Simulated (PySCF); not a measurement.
A species of formula C5H4FN has this rotational fingerprint, computed with PBE0/pcSseg-1 in PySCF (dipole) on a GFN2-xTB geometry, gas phase:

* Rotational constants: A = 5913, B = 2649, C = 1829 MHz
* Dipole components: |μa| = 0.40 D, |μb| = 2.01 D, |μc| = 0.00 D
* Inertial defect: 0.00 u·Å²
* κ: -0.60

Question: Which candidate fits, each taken in the one conformer that was computed?
A. `c1ncc(cc1)F`
B. `[CH2:1]=[CH:2]/[C:3]([C:4]#[N:5])=[CH:6]\[F:7]` with C1–C2–C3–C4 0°
C. `C([C@H](F)C#CC)#N`

Answer: A. It is Fc1cccnc1, an asymmetric top, point group Cs. The candidates at the same level (rigid rotor, commonest isotopes):

```
          SMILES  A (MHz)  B (MHz)  C (MHz)  μa (D)  μb (D)  μc (D)  Δ (u·Å²)  point group           rotor
  C=C/C(C#N)=C\F     3714     2189     1377    2.19    1.39    0.00      0.00           Cs  asymmetric top
       Fc1cccnc1     5913     2649     1829    0.40    2.01    0.00      0.00           Cs  asymmetric top
CC#C[C@@H](F)C#N     4732     1483     1183    3.88    0.89    1.55    -20.62           C1  asymmetric top
```

`CC#C[C@@H](F)C#N` has B 44 % too low; `C=C/C(C#N)=C\F` has A 37 % too low. In the right answer the mirror of this Cs structure is the ab plane, so μc vanishes by symmetry. No structure here is proved a minimum.

Timing: 3 timed runs behind this (PBE0/pcSseg-1 NMR shielding; inputs of 11 atoms) took 8.8 to 16 s of wall time each, on one thread (processor not recorded).
